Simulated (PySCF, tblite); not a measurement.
One entry of a table of gas-phase calculations, keyed by method. Lists by class give the value and the number of equivalent atoms.

```json
{
 "formula": "C2H10O2SSi2",
 "smiles": "[SiH3]O[SiH2]OCCS",
 "inchi": "InChI=1S/C2H10O2SSi2/c5-2-1-3-7-4-6/h5H,1-2,7H2,6H3",
 "charge": 0,
 "multiplicity": 1,
 "geometry_level": "GFN2-xTB",
 "electronic_structure_code": "PySCF",
 "results": {
  "GFN2-xTB geometry": {
   "point_group": "C1",
   "rotational_constants_GHz": [2.588, 0.662, 0.565]
  },
  "PBE0/def2-SVPD ground state and vertical TDDFT (core frozen in the response)": {
   "dipole_D": 2.23,
   "homo_eV": -6.79,
   "lumo_eV": -0.17,
   "S1_eV": 5.67,
   "strongest_line_of_8_singlets_eV": 6.16,
   "T1_tda_eV": 5.21,
   "polarisability_au": 101.7,
   "r2_bohr2_about_centre_of_nuclear_charge": 1954.7,
   "singlets_eV_and_f": [
    [5.67, 0.007],
    [5.98, 0.019],
    [6.16, 0.031],
    [6.69, 0.008],
    [6.81, 0.012],
    [7.01, 0.002],
    [7.03, 0.009],
    [7.14, 0.0]
   ],
   "triplets_tda_eV": [5.21, 5.77, 5.92]
  },
  "PBE0/pcSseg-1 ground state and GIAO shieldings, non-relativistic": {
   "shift_vs_computed_TMS_C_by_class_ppm": [
    [65.9, 1],
    [35.7, 1]
   ],
   "shift_vs_computed_TMS_H_by_class_ppm": [
    [5.19, 3],
    [4.89, 2],
    [4.12, 2],
    [2.81, 1],
    [2.67, 2]
   ],
   "shielding_other_nuclei_by_class_ppm": [
    ["O", 286.1, 1],
    ["O", 303.1, 1],
    ["Si", 391.0, 1],
    ["Si", 393.2, 1],
    ["S", 625.5, 1]
   ]
  },
  "GFN2-xTB harmonic vibrations, gas phase": {
   "strongest_ir_bands_cm-1_km_per_mol_modes": [
    [755.8, 323.2, 1],
    [784.2, 264.9, 1],
    [808.0, 337.8, 1],
    [1097.5, 474.7, 1],
    [2227.1, 368.2, 1],
    [2297.6, 352.4, 1]
   ],
   "zpe_kcal_per_mol": 70.9
  }
 }
}
```

The rotational constants make it an asymmetric top with κ = (2B − A − C)/(A − C) = -0.90, nearer the prolate limit (−1). A dipole of 2.23 D is allowed in C1, and pure rotational transitions are dipole-allowed. The principal polarisabilities are 90.9, 97.9 and 116.5 au; their mean is the isotropic value. The zero-point energy, half the sum of the 45 harmonic wavenumbers, equals 24810 cm⁻¹ or 297 kJ/mol. The vertical singlet–triplet gap S1 − T1 is 0.46 eV (TDDFT singlet less Tamm–Dancoff triplet; S1: HOMO→LUMO+1, weight 0.40, beside HOMO→LUMO, weight 0.22; T1: HOMO→LUMO+1, weight 0.33, beside HOMO→LUMO+3, weight 0.23).

One conformer (not necessarily the lowest) at the GFN2-xTB geometry, without solvent or vibrations. NMR classes are plain means over equivalent atoms (diastereotopic ones count apart unless rotation or inversion swaps them), as if these changed places fast; in this geometry the members of some classes differ.

Wall-clock times with 17 atoms in the input: PBE0/pcSseg-1 NMR shielding in PySCF, 71 s; TDDFT PBE0/def2-SVPD in PySCF, 1.9 min. They ran on one thread of Arm Neoverse N1. The times give a sense of scale, and aren't a controlled comparison. The hosts were shared with other jobs.
